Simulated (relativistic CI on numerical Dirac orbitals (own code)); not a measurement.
Electric-dipole lines of Pa4+

Method of calculation: Dirac-Coulomb-Breit CI, KLI orbitals optimised for each configuration, QED by a radiative potential, valence Slater integrals scaled by 0.85, P86 correlation energy added to each configuration (own radial code, finite nucleus).

Configuration list (outside the closed core [Xe] 4f14 5d10 6s2): 5f 6p6, 6p6 6d, 6p6 7s, 5f 6p5 6d, 6p6 7p, 6p6 5g, 5f2 6p5, 6p6 7d, 6p6 8s, 6p6 6f, 6p6 8p, 5f 6p5 6f, 5f 6p5 7s, 6p6 7f. Double excitations out of closed p, d and f shells are left out; levels of such configurations are missing from the list, as are those of other unlisted configurations, and high levels can miss mixing partners.

| λ vac (nm) | Lower | Upper | A (s⁻¹) | E lower (eV) | E upper (eV) |
| --- | --- | --- | --- | --- | --- |
| 38.212 | 5f 6p6 2F°_7/2 [2] | 5f 6p5 6d 2F_7/2 [198] | 4.51e+09 | 0.6760 | 33.1224 |
| 39.387 | 5f 6p6 2F°_5/2 [1] | 5f 6p5 6d 4G_5/2 [178] | 7.40e+09 | 0.0000 | 31.4783 |
| 44.309 | 5f 6p6 2F°_5/2 [1] | 5f 6p5 7s 2D_3/2 [159] | 8.36e+09 | 0.0000 | 27.9818 |
| 44.821 | 5f 6p6 2F°_7/2 [2] | 5f 6p5 7s 2D_5/2 [161] | 2.75e+10 | 0.6760 | 28.3380 |
| 44.868 | 5f 6p6 2F°_5/2 [1] | 5f 6p5 7s 2D_5/2 [154] | 4.63e+09 | 0.0000 | 27.6333 |
| 45.435 | 5f 6p6 2F°_5/2 [1] | 5f 6p5 6d 2D_3/2 [148] | 3.52e+10 | 0.0000 | 27.2880 |
| 45.600 | 5f 6p6 2F°_7/2 [2] | 5f 6p5 7s 2F_7/2 [156] | 1.81e+10 | 0.6760 | 27.8656 |
| 45.723 | 5f 6p6 2F°_5/2 [1] | 5f 6p5 6d 2F_7/2 [146] | 6.70e+09 | 0.0000 | 27.1166 |
| 45.874 | 5f 6p6 2F°_7/2 [2] | 5f 6p5 7s 4F_9/2 [155] | 2.18e+10 | 0.6760 | 27.7033 |
| 45.874 | 5f 6p6 2F°_5/2 [1] | 5f 6p5 7s 2F_7/2 [144] | 2.05e+10 | 0.0000 | 27.0269 |
| 45.914 | 5f 6p6 2F°_5/2 [1] | 5f 6p5 7s 2F_5/2 [143] | 1.46e+10 | 0.0000 | 27.0038 |
| 45.993 | 5f 6p6 2F°_7/2 [2] | 5f 6p5 7s 2D_5/2 [154] | 1.61e+10 | 0.6760 | 27.6333 |
| 46.473 | 5f 6p6 2F°_5/2 [1] | 5f 6p5 7s 2D_5/2 [139] | 5.78e+09 | 0.0000 | 26.6788 |
| 46.648 | 6p6 6d 2D_3/2 [3] | 6p6 7f 2F°_5/2 [183] | 6.16e+09 | 5.4313 | 32.0102 |
| 46.696 | 5f 6p6 2F°_5/2 [1] | 5f 6p5 7s 4D_7/2 [137] | 4.05e+09 | 0.0000 | 26.5512 |
| 46.891 | 5f 6p6 2F°_7/2 [2] | 5f 6p5 6d 2F_7/2 [146] | 1.54e+10 | 0.6760 | 27.1166 |
| 46.954 | 5f 6p6 2F°_7/2 [2] | 5f 6p5 7s 4F_9/2 [145] | 1.71e+10 | 0.6760 | 27.0814 |
| 47.106 | 5f 6p6 2F°_5/2 [1] | 5f 6p5 7s 4F_7/2 [135] | 5.67e+09 | 0.0000 | 26.3205 |
| 47.467 | 5f 6p6 2F°_5/2 [1] | 5f 6p5 6d 2F_5/2 [134] | 1.30e+10 | 0.0000 | 26.1200 |
| 48.042 | 6p6 6d 2D_5/2 [4] | 6p6 7f 2F°_7/2 [184] | 6.32e+09 | 6.2332 | 32.0406 |
| 48.347 | 5f 6p6 2F°_7/2 [2] | 5f 6p5 7s 4F_7/2 [135] | 3.28e+09 | 0.6760 | 26.3205 |
| 63.127 | 6p6 6d 2D_3/2 [3] | 6p6 6f 2F°_5/2 [119] | 1.05e+10 | 5.4313 | 25.0717 |
| 65.586 | 6p6 6d 2D_5/2 [4] | 6p6 6f 2F°_7/2 [120] | 1.10e+10 | 6.2332 | 25.1373 |
| 111.36 | 6p6 6d 2D_5/2 [4] | 6p6 7p 2P°_3/2 [14] | 2.15e+09 | 6.2332 | 17.3669 |
| 124.44 | 6p6 6d 2D_3/2 [3] | 6p6 7p 2P°_1/2 [6] | 2.30e+09 | 5.4313 | 15.3943 |
| 136.96 | 6p6 7p 2P°_1/2 [6] | 6p6 7d 2D_3/2 [110] | 1.45e+09 | 15.3943 | 24.4467 |
| 164.85 | 6p6 7s 2S_1/2 [5] | 6p6 7p 2P°_3/2 [14] | 1.30e+09 | 9.8459 | 17.3669 |
| 165.70 | 6p6 7p 2P°_3/2 [14] | 6p6 7d 2D_5/2 [114] | 9.12e+08 | 17.3669 | 24.8492 |
| 173.66 | 6p6 7p 2P°_3/2 [14] | 6p6 7d 2D_5/2 [111] | 8.45e+08 | 17.3669 | 24.5063 |
| 210.67 | 6p6 6f 2F°_7/2 [120] | 6p6 5g 2G_9/2 [175] | 1.76e+09 | 25.1373 | 31.0226 |

Terms are leading LS components. Brackets give the number of a level in order of energy, since labels repeat. The list gives strong lines, with weight on those to low levels, without lines whose two gauges differ by over a factor of 2.5, among the lowest 200 of 368 levels, so that lines to higher ones, which can be the strongest, are missing. Levels whose partners in the same complex of configurations lie outside the list can be far off, and so can their lines. Rates are taken at the computed energies, electric ones in the length gauge.

At this charge configurations can still be misplaced by up to about 7 % of their energy. Levels and lines within the n = 5 or 6 shells can be off by up to 10 % or somewhat more, and those that change n by about 2 %, since core polarisation is missing. Levels that differ in their count of f electrons can be misplaced by several ten thousand cm⁻¹, since the correlation energy of f electrons is missing or only estimated; rates across such gaps can be off by orders of magnitude.

LS names give the leading component of a level, which can be under half, so a name can repeat, a term be missing and a line seem to break the LS rules.

Cost: the run behind this took 2.2 s on one thread of Intel Xeon Platinum 8375C (Ice Lake). The host was shared with other jobs, which can slow a run.
